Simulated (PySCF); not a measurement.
Results of a calculation; reference values are marked as such.
**Ga2H8N3**

Ga2H8N3 is a small molecule (built as: end group NH), neutral, doublet. The structure, one conformer, was relaxed in the gas phase by PBE0-D3(BJ)/def2-SVP. No frequency run checks that it is a minimum.

SMILES: [NH][GaH-]1[NH2+][GaH2-][NH2+]1

```xyz
13

N     1.377   -0.251    0.170
Ga   -0.053   -1.327    1.114
N    -1.377   -0.290   -0.008
Ga    0.059    0.662   -1.034
N    -0.019    2.421   -0.328
H     1.850    0.417    0.780
H     2.101   -0.803   -0.288
H    -0.153   -0.902    2.620
H     0.004   -2.806    0.584
H    -1.941    0.366    0.534
H    -2.022   -0.860   -0.552
H     0.161    0.202   -2.532
H     0.023    3.151   -1.053
```
Atom numbers follow the order of the file, from 1.

EPR values by unrestricted B3LYP, IGLO-III on N, def2-TZVP-core on Ga, pcH-1 on H (-core: s and p functions uncontracted, three tight s functions added).

Predict g and the largest hyperfine couplings. Where does the spin sit?

g = 2.0004, 2.0023, 2.0099. The spin sits on N5 (104 %, bonded to 1 Ga + 1 H) by Mulliken populations.
| atom | isotope | isotropic (MHz) | dipolar, principal values (MHz) |
| --- | --- | --- | --- |
| Ga4 | 69Ga | -118.7 | -6.3, -2.7, 9.0 |
| H13 | 1H | -57.4 | -51.7, -7.7, 59.4 |
| N5 | 14N | 25.8 | -41.9, -40.0, 81.9 |
| H12 | 1H | -7.7 | -2.6, -2.2, 4.8 |
| N1 | 14N | 4.5 | -0.9, -0.8, 1.7 |
| N3 | 14N | 4.4 | -0.9, -0.8, 1.7 |

How do the isotropic couplings move with BHandHLYP?

Ga4 -118.7 to -131.3 MHz, H13 -57.4 to -65.5 MHz, N5 25.8 to 34.5 MHz, H12 -7.7 to -8.3 MHz.

Hyperfine couplings lack scalar relativity, which matters from Cu on.

Timing: of two timed runs behind this (inputs of 13 atoms), the shorter needed 4.8 min of wall time and the longer 4.9 min, on one thread of AMD EPYC 7R43. The hosts were shared with other jobs.
